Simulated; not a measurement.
A structure relaxed at PBE-D4/def2-SVP, charge 0, singlet:

```xyz
11

Al   -0.578   -1.812    1.353
H    -0.781   -1.523    2.910
H    -1.086   -3.145    0.634
O     0.228   -0.657    0.421
C     0.827    0.328   -0.358
C    -0.196    1.327   -0.894
H     1.595    0.872    0.242
H     1.368   -0.142   -1.214
H     0.299    2.103   -1.512
H    -0.953    0.815   -1.522
H    -0.724    1.833   -0.060
```

(1) Give its formula, name or SMILES and point group.

(2) Summarise the bond lengths by kind (pairs closer than 1.2 times the sum of covalent radii, bridged metal pairs left out).

Results:

(1) AlH2(OEt) (C₂H₇AlO). Point group Cs (tolerance 0.1 Å).

(2) 1 × C–O 1.39 Å; 1 × Al–O 1.69 Å; 1 × C–C 1.53 Å; 5 × C–H 1.11 to 1.12 Å; 2 × Al–H 1.60 Å.

Timing: the PBE-D4/def2-SVP relaxation behind this (11 atoms in its input) took 6 s (wall time) on 2 threads of AMD EPYC 7R13. The host was shared, and the program was a development build.
